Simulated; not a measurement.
The same molecule with X = Mg, Zn, Cd. PBE0-D4/def2-TZVP geometries, multiplicity 1. Each molecule was computed in one conformer, which needn't be the lowest.

Elements past krypton have def2 core potentials. Scalar relativity is left out up to krypton.

```
 X         molecule  mean X–N bond length / Å  mean X–S bond length / Å  HOMO energy (B3LYP/def2-TZVPP) / eV  HOMO energy (PBE/def2-TZVPP) / eV  LUMO energy (ωB97M-V/def2-TZVPP) / eV
Mg  `C[S][Mg][NH2]`                     1.881                     2.288                                -6.17                              -5.09                                   0.28
Zn  `C[S][Zn][NH2]`                     1.815                     2.153                                -6.42                              -5.48                                   0.99
```

Question: Give the row for X = Cd, `C[S][Cd][NH2]`. (Estimate.)

Answer: the program gave:
| X | molecule | mean X–N bond length / Å | mean X–S bond length / Å | HOMO energy (B3LYP/def2-TZVPP) / eV | HOMO energy (PBE/def2-TZVPP) / eV | LUMO energy (ωB97M-V/def2-TZVPP) / eV |
| --- | --- | --- | --- | --- | --- | --- |
| Cd | `C[S][Cd][NH2]` | 2.014 | 2.327 | -6.29 | -5.35 | 0.75 |

From Mg to Cd the mean X–N bond length isn't monotonic: highest at Cd, lowest at Zn; the mean X–S bond length isn't monotonic: highest at Cd, lowest at Zn; the HOMO energy (B3LYP/def2-TZVPP) isn't monotonic: highest at Mg, lowest at Zn; the HOMO energy (PBE/def2-TZVPP) isn't monotonic: highest at Mg, lowest at Zn; the LUMO energy (ωB97M-V/def2-TZVPP) isn't monotonic: highest at Zn, lowest at Mg. Bonds lengthen as the atom grows down the group.

B3LYP here is the variant with VWN-RPA as its local correlation; programs differ in this.

Positive LUMOs are unbound, so they and the gaps depend on the basis.

Wall-clock times of runs on species here (9 atoms): PBE0-D4/def2-TZVPP single point (3 runs), 2.8 to 3.1 s each; B97M-V/def2-TZVPP single point (3 runs), 9 to 11 s each; wB97M-V/def2-TZVPP single point (3 runs), 11 to 15 s each; PBE0-D4/def2-TZVP relaxation (3 runs), 22 to 53 s each; PBE0-D4/def2-TZVP vibrational analysis (3 runs), 95 s to 2.2 min each. They ran on 2 to 4 threads of Arm Neoverse V1 (where recorded). Some hosts were shared with other jobs. The program was a development build.
